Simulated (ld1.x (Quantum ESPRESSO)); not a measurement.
## What one change does to a pseudopotential (polonium (Po), TM)

polonium, norm-conserving Troullier–Martins (Kleinman–Bylander form), made with ld1.x (Quantum ESPRESSO) 7.5 (PBE, scalar-relativistic). Core [Xe] 4f14 5d10, reference 6s2 6p4. Waves: 6s (bound): rc 1.40 bohr; 6p (bound): rc 2.25 bohr; 6d channel at 0.45 Ry: rc 1.90 bohr. Local part: all-electron potential smoothed inside 1.15 bohr (lloc = -1). Core correction: a·sin(br)/r model core, default radius (core density twice the valence density).

All-electron outer shells of the reference configuration (PBE, scalar-relativistic, ld1.x):

```
shell  level (eV)  outermost node (bohr)  outermost maximum (bohr)
   5p     -106.19                   0.47                      0.83
   5d      -33.23                   0.50                      0.99
   6s      -16.91                   0.96                      1.79
   6p       -5.62                   1.11                      2.30
```

Change: wave 6p (bound): rc 2.25 bohr becomes 6p (bound): rc 1.88 bohr.

Cutoffs: the cutoffs (Ry, on a coarse ladder) from which the occupation-weighted sum of valence levels, in a spherical-Bessel basis at the reference potential, stays within 10 and 1 mRy of its value at 400 Ry; they do not see the model core or the augmentation charge, which bear on the density cutoff. Errors are all-electron minus pseudo energies relative to the spin-unpolarised reference configuration.

Task: What does the change do?

Result: The potential gets harder (60 Ry and 180 Ry → 70 Ry and 180 Ry); both files keep a bound ghost (d, p, s); of the 7 tests that both files solve, the error grows in 0 and shrinks in 1 by more than 15 % and 0.3 meV (median size 61.7 → 54.7 meV). A smaller radius makes the pseudo-wave follow the all-electron one further in, where it bends more sharply, so more plane waves are needed.

```tsv
quantity	base	changed
cutoff, loose	60 Ry	70 Ry
cutoff, tight	180 Ry	180 Ry
loose cutoff by channel (10 mRy a level)	s 40 Ry, p 18 Ry	s 40 Ry, p 25 Ry
bound ghosts	d, s, p	d, s, p
error for 6s2 6p3, meV [ΔE 9.21 eV]	-8.7	-8.5
error for 6s2 6p2, meV [ΔE 26.20 eV]	-48	-48
error for 6s2 6p1, meV [ΔE 51.71 eV]	-162	-165
error for 6s1 6p4, meV [ΔE 21.36 eV]	-62	-55
error for 6s2 6p0, meV [ΔE 86.31 eV]	-420	-433
error for 6s0 6p6, meV [ΔE 23.23 eV]	-177	-137
error for 6s2 6p4.3, meV [ΔE -1.38 eV]	+0.6	+0.6
```

 A true bound ghost makes a file unfit for plane-wave use even where its test errors are small: the radial tests pick states by their node count and pass the ghost by.

Timing: two timed runs behind this took 1.3 s of wall time each, on one thread (processor not recorded).
